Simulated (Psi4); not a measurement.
CH5AlO3 (SMILES C[O][Al]([OH])[OH]), singlet, geometry from GFN2-xTB (such geometries of metal compounds can be far from the true shape).

Here is a job for Psi4.
```
memory 2 GB

molecule {
0 1
  Al    0.11854777    0.42161368    0.30177496
  O     1.18262766    1.66730739    0.03934276
  H     1.77979529    1.89464051   -0.66005521
  O    -0.78946287    0.35064854    1.68672576
  H    -0.89551529    0.87320786    2.46975913
  O    -0.00976476   -0.75176341   -0.86403699
  C    -0.56274936   -1.93644620   -1.35650204
  H    -1.05562774   -1.73477466   -2.31177638
  H     0.23434249   -2.66858309   -1.51388606
  H    -1.29481981   -2.35633143   -0.66435589
}

set basis cc-pv(d+d)z

energy('b3lyp')
print_variables()
```

Predict the total energy from Psi4 with B3LYP/cc-pV(D+d)Z.

-509.398411 Ha

What is the computed dipole moment (B3LYP/cc-pV(D+d)Z)?

0.27 D

What number of basis functions does B3LYP/cc-pV(D+d)Z give?

104

Predict the nuclear repulsion energy from B3LYP/cc-pV(D+d)Z.

228.7209 Eh
